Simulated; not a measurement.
Values are calculated unless marked as measured or tabulated.
Mt, configuration [Rn] 5f14 6d7 7s2 (a chosen configuration; the ground configuration is not known). Code: a radial shooting solver on a logarithmic mesh with Libxc functionals. Model: scalar-relativistic Kohn-Sham, exchange-only PBE, spin-polarised, spherical densities, point nucleus; open shells are filled with parallel spins first (spin-orbit coupling, left out, can overturn this in heavy ions).

X-ray form factor f0, the Fourier transform of the density (f0(0) = 109):

sin(theta)/lambda (1/angstrom),f0 (electrons)
0.05,107.522
0.1,103.685
0.15,98.670
0.2,93.370
0.25,88.214
0.3,83.344
0.4,74.550
0.5,66.976
0.6,60.527
0.8,50.441
1,43.140
1.25,36.536
1.5,31.531
2,23.703

Time and hardware: the calculation behind this needed 0.48 s on one thread (processor not recorded).
